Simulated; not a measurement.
Start from `[CH3][In]([CH3])[F]` and change one element to get `[CH3][Al]([CH3])[F]`.

PBE0-D4/def2-TZVP geometries, multiplicity 1.

Elements past krypton have def2 core potentials.

| property | `[CH3][In]([CH3])[F]` |
| --- | --- |
| zero-point energy (PBE0-D4/def2-TZVP) / kJ/mol | 190.5 |
| HOMO–LUMO gap (B3LYP/def2-TZVPP) / eV | 6.21 |
| HOMO energy (B3LYP/def2-TZVPP) / eV | -7.52 |
| HOMO energy (PBE0/def2-TZVPP) / eV | -7.75 |
| LUMO energy (PBE0/def2-TZVPP) / eV | -1.00 |
| LUMO energy (ωB97M-V/def2-TZVPP) / eV | 0.36 |

What does the change do to each property? (An estimate is asked.)

The calculation gave: 
```csv
property,`[CH3][Al]([CH3])[F]`,shift
zero-point energy (PBE0-D4/def2-TZVP) / kJ/mol,192.2,1.7
HOMO–LUMO gap (B3LYP/def2-TZVPP) / eV,7.17,0.96
HOMO energy (B3LYP/def2-TZVPP) / eV,-7.70,-0.18
HOMO energy (PBE0/def2-TZVPP) / eV,-7.92,-0.17
LUMO energy (PBE0/def2-TZVPP) / eV,-0.27,0.73
LUMO energy (ωB97M-V/def2-TZVPP) / eV,1.25,0.89
```

With PBE0 the HOMO falls by 0.17 eV and the LUMO rises by 0.73 eV, so the gap widens by about 0.90 eV. PBE moves the HOMO by -0.13 eV and ωB97M-V by -0.25 eV.

B3LYP here is the variant with VWN-RPA as its local correlation; programs differ in this.

Wall-clock times of runs on species here (10 atoms): PBE0-D4/def2-TZVPP single point (2 runs), 2.2 to 3.5 s each; PBE0-D4/def2-TZVP vibrational analysis (2 runs), 1.7 to 2.5 min each. They ran on 2 to 4 threads of Arm Neoverse V2 (where recorded). Some hosts were shared with other jobs. The program was a development build.
